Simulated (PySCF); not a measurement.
## AtSe⁺: from constants to spectrum

UHF-CCSD(T) constants of AtSe⁺, ³Σ⁻ (triplet), unpaired electrons π ↑↑ (At def2-SVP with ECP60, Se def2-SVP; scalar-relativistic core potentials (PySCF 2.14); masses 209.9871 and 79.9165 u):

| Item | Value |
| --- | --- |
| ωe | 254.4 cm⁻¹ |
| ωexe | 0.62 cm⁻¹ |
| Be | 0.045949 cm⁻¹ |
| αe | 0.000136 cm⁻¹ |
| D (centrifugal) | 6e-09 cm⁻¹ |

(1) Give the vibrational terms G(v) and spacings up to v = 6.

Correlated steps freeze 13 core orbitals. These are scalar-relativistic numbers at best; spin–orbit coupling would shift them, the dissociation energy most. The CCSD T1 diagnostic is raised, a sign that a single reference may not be enough here. The state is the lowest determinant that a PBE0 search found; another state may lie lower at other levels.

Answers

(1) G(v) = ωe(v+½) − ωexe(v+½)².

| v | G(v) (cm⁻¹) | G(v) − G(v−1) | Bv (cm⁻¹) |
| --- | --- | --- | --- |
| 0 | 127.0 |  | 0.04588 |
| 1 | 380.2 | 253.2 | 0.04574 |
| 2 | 632.1 | 251.9 | 0.04561 |
| 3 | 882.8 | 250.7 | 0.04547 |
| 4 | 1132.2 | 249.4 | 0.04534 |
| 5 | 1380.4 | 248.2 | 0.04520 |
| 6 | 1627.4 | 247.0 | 0.04506 |
